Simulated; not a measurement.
Ligand exchange: GeH3Cl + C2H7ClSi2 → SiH3(GeH3) + C2H4Cl2Si

Gas-phase species: GeH3Cl (chlorogermane) `[Cl][GeH3]`, singlet; C2H7ClSi2 `C=C[SiH]([SiH3])Cl`, singlet; SiH3(GeH3), singlet; C2H4Cl2Si `C=C[SiH](Cl)Cl`, singlet. The partners trade Cl for SiH3: Ge–Cl and Si–SiH3 bonds give way to Ge–SiH3 and Si–Cl.

Shapes, held fixed at every level: PBE0-D4/def2-TZVP. Flexible molecules stand in one conformer, not always the lowest. Programs: an electronic-structure code. The zero-point and thermal change to 298 K, harmonic and unscaled (PBE0-D4/def2-TZVP), is -0.2 kJ/mol.

Q: Estimate ΔH(298 K) of this reaction.

A: The highest level, CCSD(T)/def2-TZVPP, gives ΔH(298 K) = -49.8 kJ/mol; the levels span -54.5 to -41.2. The column of differences is taken from that level and isn't an error. No measured value is set beside it here. Relativity is left out for Ge. Outer-core shells of Ge are correlated, in sets that cover them unevenly.

| level | kind | ΔH(298 K) (kJ/mol) | less CCSD(T)/def2-TZVPP |
| --- | --- | --- | --- |
| HF/def2-SVP | Hartree–Fock | -41.2 | +8.6 |
| SPW92/def2-TZVPP | LDA | -54.5 | -4.7 |
| B3LYP-D4/def2-TZVPP | global hybrid | -47.6 | +2.2 |
| BHLYP-D4/def2-TZVPP | global hybrid | -47.3 | +2.5 |
| PBE0-D4/def2-TZVPP | global hybrid | -47.6 | +2.2 |
| MP2/def2-SVP | perturbation theory | -50.9 | -1.1 |
| CCSD/def2-SVP | coupled cluster or CI | -47.3 | +2.5 |
| CCSD(T)/def2-TZVPP | coupled cluster or CI | -49.8 | 0.0 |

Timing: 28 timed runs behind this (inputs of 5 to 12 atoms) took 0.45 s to 2.4 min of wall time each (median 1.4 s), on 2 to 4 threads of AMD EPYC 9R45 or Intel Xeon Platinum 8581C (where recorded). For example: CCSD(T)/def2-SVP single point (4 runs), 0.7 to 3.7 s each; PBE0-D4/def2-TZVP vibrational analysis (4 runs), 14 s to 2.4 min each. The times give a sense of scale, and aren't a controlled comparison. Some hosts were shared, and the program was a development build.
